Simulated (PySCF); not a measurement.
# Basis-set dependence of excited states

Compound: C₄H₉FGe.
Cartesian coordinates in Å at the PBE0-D3(BJ)/def2-SVP level; atoms count from 1:
```xyz
15
C4H9FGe angstrom
C      2.4730    0.3776    0.7935
C      1.1549    0.2102    0.9248
C      0.1927   -0.0141   -0.1943
Ge    -0.9663    1.5864   -0.4193
C     -0.6574   -1.2478    0.0459
F     -1.6933   -1.3113   -0.8573
H      2.9591    0.3435   -0.1870
H      3.1117    0.5636    1.6604
H      0.7169    0.2545    1.9320
H      0.7438   -0.1269   -1.1431
H     -1.7321    1.5450   -1.7514
H     -0.0636    2.8333   -0.3797
H     -1.9652    1.6397    0.7547
H     -1.0868   -1.2271    1.0639
H     -0.0560   -2.1681   -0.0549
```

TDDFT with PBE0 (PySCF), vertical singlets, core orbitals frozen in the response, spherical d and f functions. Isolated species at its PBE0-D3(BJ)/def2-SVP geometry (one conformer only). Relativistic effects, spin–orbit coupling among them, are left out although an element past zinc is present.

```tsv
basis	functions	diffuse	S1 (eV)	S2 (eV)	S3 (eV)	S4 (eV)	S5 (eV)	LUMO (eV)	α (au)
6-31G*	120	no	6.78	7.44	7.91	8.05	8.12	0.20	69.6
def2-SVP	147	no	6.73	7.46	7.81	7.91	7.99	-0.05	73.3
def2-SVPD	213	yes	6.47	6.80	7.22	7.34	7.49	-0.32	84.1
aug-cc-pVDZ	232	yes	6.26	6.31	6.59	6.77	6.95	-0.40	86.0
def2-TZVP	257	no	6.48	7.13	7.57	7.67	7.71	-0.25	81.6
```

Problem. How much do these states and the polarisability depend on the basis?

Solution. States are compared by their number. Against the largest diffuse basis here (aug-cc-pVDZ, itself not a converged limit), sets without diffuse functions differ by up to 0.53 eV in S1 and 1.18 eV in S5; the smaller diffuse sets differ by up to 0.21 and 0.55 eV. State by state, the largest deviation of a set without diffuse functions is S1 0.53, S2 1.15, S3 1.32, S4 1.28, S5 1.18 eV. The same number needn't mean the same state in each row. Against aug-cc-pVDZ the polarisability deviates by -19% in 6-31G*, -15% in def2-SVP, -2% in def2-SVPD, -5% in def2-TZVP.

Wall times with 15 atoms in the input: TDDFT PBE0/6-31G*, 13 s; TDDFT PBE0/def2-SVP, 17 s; TDDFT PBE0/def2-TZVP, 41 s; TDDFT PBE0/aug-cc-pVDZ, 63 s; TDDFT PBE0/def2-SVPD, 68 s. They ran on one thread of Intel Xeon Platinum 8488C (where recorded). Each time covers all that its run computed. Some hosts were shared with other jobs, which can slow a run.
